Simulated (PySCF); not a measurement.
NMR parameters of Rh(PH2)(CO)4

Rh(PH2)(CO)4, C4H2O4PRh, point group C1.

Geometry (Å), atoms numbered from 1 in this order:
```xyz
12

Rh    0.084   -0.139   -0.369
P     0.128   -0.118    2.106
H     0.558    1.232    2.294
H    -1.241    0.228    2.335
C     0.040   -0.113   -2.297
O     0.005   -0.078   -3.432
C     2.029   -0.213   -0.218
O     3.162   -0.252   -0.114
C    -0.883    1.517   -0.135
O    -1.462    2.486    0.026
C    -0.869   -1.829   -0.151
O    -1.437   -2.803    0.004
```

GIAO calculations in PySCF 2.14.0 with density-fitted response routines on the PBE0-D3(BJ)/def2-SVP structure: isolated species, scalar relativity only through the core potential, equivalent atoms averaged; basis pcSseg-1 (def2-TZVP on Rh).

Task: Give the isotropic shieldings (ppm) with B3LYP, PBE0.

Result: 
```csv
atoms,environment,B3LYP,PBE0
P2,"phosphorus bonded to Rh, 2 H",509.2,542.7
O6/O8/O10/O12,oxygen bonded to C,-96.8,-95.3
C5/C7/C9/C11,"carbon bonded to O, Rh",-31.9,-27.1
H3/H4,hydrogen on a phosphorus bonded to Rh,29.15,29.00
HOMO–LUMO gap (eV),–,5.12,5.54
```

Task: And the chemical shifts, against references computed in the same way?

Result: 
```
        atoms  nucleus, reference   B3LYP    PBE0
           P2          31P, H3PO4  -211.7  -232.6
O6/O8/O10/O12            17O, H2O   430.9   429.8
 C5/C7/C9/C11            13C, TMS   211.2   211.5
        H3/H4             1H, TMS    2.23    2.27
```

Task: Which part of the shielding of P2 depends on the functional?

Result: Diamagnetic: B3LYP 964, PBE0 964 ppm; paramagnetic: B3LYP -455, PBE0 -421 ppm. The diamagnetic part, set mainly by inner electrons, hardly moves; the paramagnetic part goes with low-lying magnetically allowed excitations and carries the spread.

Rh is described by an effective core potential, so it has no shielding of its own here; spin–orbit effects on the atoms bonded to it, which can be large, are absent, and the values of these neighbours are rough. The averaged O atoms aren't alike in the static structure (σ from -106 to -87 ppm); the average presumes fast exchange among these sites. Unscaled 17O shifts of doubly bonded oxygen tend to come out too high, by tens of ppm or more. Experimental scales use liquid or dissolved standards, which lie at an offset from isolated H2O (liquid H2O: subtract about 36 ppm) and H3PO4.

Wall time of the runs with 12 atoms in the input: B3LYP/pcSseg-1 Rh:def2-TZVP NMR shielding, 1.8 min; PBE0/pcSseg-1 Rh:def2-TZVP NMR shielding, 3.4 min. They ran on one thread of Intel Xeon at 2.5 GHz. This isn't a like-for-like benchmark. The hosts were shared, so the times are rough.
